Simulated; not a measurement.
Values are calculated unless marked as measured or tabulated.
Ionisation of the seaborgium ion Sg7+, [Rn] 5f13, to [Rn] 5f12 as the strength of local exchange is varied. Level of theory: scalar-relativistic Kohn-Sham, Slater X-alpha exchange (alpha = 2/3 is LDA exchange), no correlation, spin-polarised, spherical densities, point nucleus; open shells are filled with parallel spins first (spin-orbit coupling, left out, can overturn this in heavy ions) (a radial shooting solver on a logarithmic mesh with Libxc functionals).

alpha,E(Sg7+) (hartree),exchange (hartree),IE (eV),-e of the level emptied (eV),<r> of it (bohr)
0.667,-40492.7264,-581.7537,129.76,118.63 (5f),0.8340
0.716,-40535.9797,-625.1598,131.94,120.76 (5f),0.8300
0.783,-40595.1971,-684.6590,134.94,123.70 (5f),0.8246
0.793,-40604.0429,-693.5541,135.40,124.14 (5f),0.8238
0.838,-40643.8732,-733.6293,137.44,126.14 (5f),0.8202
0.886,-40686.4019,-776.4610,139.64,128.30 (5f),0.8165
0.906,-40704.1354,-794.3334,140.56,129.20 (5f),0.8150
0.913,-40710.3439,-800.5923,140.88,129.52 (5f),0.8144

NIST Atomic Spectra Database: 122 +/- 2.1 eV (theoretical). The central value is not met in this range of alpha. Open shells are spherical and high-spin; term and fine-structure splittings are not resolved. Spin-orbit splitting is averaged out at the scalar-relativistic level.

Cost: 16 timed runs behind this took 0.45 to 0.47 s of wall time each (median 0.45 s), on one thread (processor not recorded).
